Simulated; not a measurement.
Neutral californium, 98 electrons, occupied as [Rn] 5f10 7s2. All-electron calculation, Dirac Kohn-Sham, SOGGA, spin-unpolarised, spherical densities, point nucleus; open shells fill j = l - 1/2 first. Program: a radial shooting solver on a logarithmic mesh with Libxc functionals.

Unscreened Slater integrals over Kohn-Sham orbitals (eV). Large and small components are both included.

integral           value
F0(5f7/2,5f7/2)   20.325
F2(5f7/2,5f7/2)   9.8153
F4(5f7/2,5f7/2)   6.3346
F6(5f7/2,5f7/2)   4.6268
F0(5f7/2,7s1/2)   7.9792
G3(5f7/2,7s1/2)  0.45668
F0(5f7/2,5f5/2)   20.738
F2(5f7/2,5f5/2)   10.045
F4(5f7/2,5f5/2)   6.4918
G2(5f7/2,5f5/2)   10.029
G4(5f7/2,5f5/2)   6.4838
G6(5f7/2,5f5/2)   4.7394
F0(5f7/2,6p3/2)   15.907
F2(5f7/2,6p3/2)   6.8085
G2(5f7/2,6p3/2)   4.4919
G4(5f7/2,6p3/2)   3.2712
F0(7s1/2,7s1/2)   6.2552
F0(7s1/2,5f5/2)   8.0075
G3(7s1/2,5f5/2)  0.40842
F0(7s1/2,6p3/2)   7.7591
G1(7s1/2,6p3/2)  0.90455
F0(5f5/2,5f5/2)   21.171
F2(5f5/2,5f5/2)   10.296
F4(5f5/2,5f5/2)   6.6662
F0(5f5/2,6p3/2)   16.100
F2(5f5/2,6p3/2)   6.7674
G2(5f5/2,6p3/2)   4.2982
G4(5f5/2,6p3/2)   3.1572
F0(6p3/2,6p3/2)   14.063
F2(6p3/2,6p3/2)   7.6295

Cost: the run behind this took 0.25 s (wall time) on one thread (processor not recorded).
